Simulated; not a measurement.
# Which method gave which barrier?

Saddle point of CH₇NOSi, closed shell (CH₇NOSi ([CH3][O][SiH2][NH2]) → CH₄OSi ([CH2]1[O][SiH2]1) + NH₃; bonds formed: Si1–C4, N2–H5; bonds broken: Si1–N2, C4–H5), PBE0-D4/def2-TZVP structure:

```
11
angstrom
Si -0.8682 0.4119 -0.1546
N 0.8600 0.6626 -0.8614
O -1.1763 -1.1460 0.1629
C 0.0624 -1.0491 1.0153
H 1.0791 0.0086 0.0267
H -1.0076 1.4749 0.8691
H -1.7050 0.8147 -1.3297
H 1.2531 1.5953 -0.8060
H 1.0490 0.2485 -1.7677
H 0.6834 -1.9193 0.7790
H -0.2299 -1.1021 2.0664
```

Basis: def2-TZVPP, with def2-QZVPP for the basis limit; cores frozen in the correlated methods. Extrapolation: Hartree–Fock as exp(−7.88 √X), correlation as X^−2.97. Four methods, as single points on the PBE0-D4 structures, gave these electronic barriers from the start structure: 60.67, 68.44, 78.91, 89.35 kcal/mol.

Task: The methods were, in alphabetical order, BHLYP-D4, HF, r2SCAN-D4, SPW92. Which gave which? (Judge from chemistry; the calculation decides.)

Result: By the calculation: SPW92 60.67; r2SCAN-D4 68.44; BHLYP-D4 78.91; HF 89.35 kcal/mol. For comparison, CCSD(T) at an estimated basis limit (MP2 extrapolated from triple and quadruple zeta, plus CCSD(T) − MP2 in triple zeta) gives 72.66 kcal/mol.

The T1 diagnostic stays at or below 0.013.

Labels in which every atom is bracketed show which atoms are joined, not bond orders.

For scale, one of the runs: CCSD(T)/def2-TZVPP, 233 basis functions, launched by `dft run in.yaml --threads 4 --pin off --events-out ev --progress --plain --max-ram 9574MiB`. The run took 64 s on 4 CPU threads of an Arm Neoverse V2 (shared host), with 4.2 GiB of host memory at its peak.
